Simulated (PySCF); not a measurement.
NMR problem set

Calculated, not measured (PySCF 2.14): GIAO PBE0/pcSseg-1 shieldings, geometry from GFN2-xTB. No solvent model, relativity neglected, equivalent nuclei averaged, single conformer.

Referencing at the same level of theory: TMS for 1H (σ = 31.72 ppm) and 13C (σ = 186.93 ppm). Splittings of carbon signals by F and P are missing where no couplings were computed. Where no couplings were computed, multiplicities follow the n + 1 count of equivalent neighbours, and m marks all less simple cases (inequivalent or close neighbours, rings, F or P nearby). Shifts are as computed. Against solution values, carbons near 30 ppm lie about +3 ppm off and those near 130 ppm about +5 ppm. Of 1211 compounds with measured shifts, 218 miss one by over three times the rms of a fit or turn the order of signals round; such compounds aren't used in these exercises.

(1) C9H10F2. 1H NMR (400 MHz, computed): δ 7.68 (m, 2H), 7.63 (m, 1H), 7.62 (m, 2H), 3.18 (m, 2H), 1.30 (m, 3H). 13C{1H} NMR (computed): δ 141.3, 136.2, 134.3, 133.0, 130.1, 49.8, 25.0. Identify the compound.

(2) C5H9P. 1H NMR (600 MHz, computed): δ 8.93 (m, 1H), 6.14 (m, 1H), 5.91 (m, 1H), 2.48 (m, 3H), 2.27 (m, 3H). 13C{1H} NMR (computed): δ 194.4, 161.1, 136.5, 25.3, 24.8. Give a structure.

Answers

(1) `InChI=1S/C9H10F2/c1-9(10,11)7-8-5-3-2-4-6-8/h2-6H,7H2,1H3`. Rings plus π bonds: 4 (1 ring in the answer). 7 carbon signals for 9 carbons: some carbons are equivalent by symmetry or fast rotation. Carbon types of the structure: 2 × C, 5 × CH, 1 × CH2, 1 × CH3, which accounts for all hydrogens. δC 141.3: substituted aromatic carbon. δC 136.2, 134.3, 133.0: aromatic CH; the aromatic region. δC 130.1: fully substituted sp3 carbon bonded to 2 F; 2 electronegative neighbours deshield it. δH 7.68, 7.63, 7.62: hydrogen on an aromatic CH; aromatic region.

The data come from this structure; uniqueness wasn't tested.

(2) SMILES C=C(C)/P=C/C. 5 carbon signals for 5 carbons: no two carbons are equivalent. Carbon types of the structure: 1 × C, 1 × CH, 1 × CH2, 2 × CH3, which accounts for all hydrogens. δC 194.4: carbon double-bonded to a heavier main-group atom. δC 161.1: fully substituted alkene carbon; as expected for a trigonal carbon in a double bond. δC 136.5: terminal =CH2 carbon; the olefinic region. δH 8.93: hydrogen on a carbon double-bonded to a heavier main-group atom.

This is the structure that produced the data.

Timing: of two timed runs behind this (PBE0/pcSseg-1 NMR shielding; inputs of 15 to 21 atoms), the shorter took 33 s of wall time and the longer 60 s, on one thread (processor not recorded).
